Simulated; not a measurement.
Question: Name a neutral molecule of C, N and H with HOMO–LUMO gap (B3LYP/def2-TZVPP) between 4.60 and 4.90 eV and LUMO energy (ωB97M-V/def2-TZVPP) between 1.65 and 1.95 eV (PBE0-D4/def2-TZVP geometry).

Answer: `C/N=C(C)/C=C(/C)NC` (4.71 eV, 1.85 eV). Other molecules can fit too; these were computed, each in one conformer that needn't be the lowest.

B3LYP here is the variant with VWN-RPA as its local correlation; programs differ in this.

Wall-clock time of a run on this molecule: PBE0-D4/def2-TZVP relaxation, 12 s. It ran on one NVIDIA H100 GPU, with 4 threads of AMD EPYC 7R13. Shared host and GPU; development build.
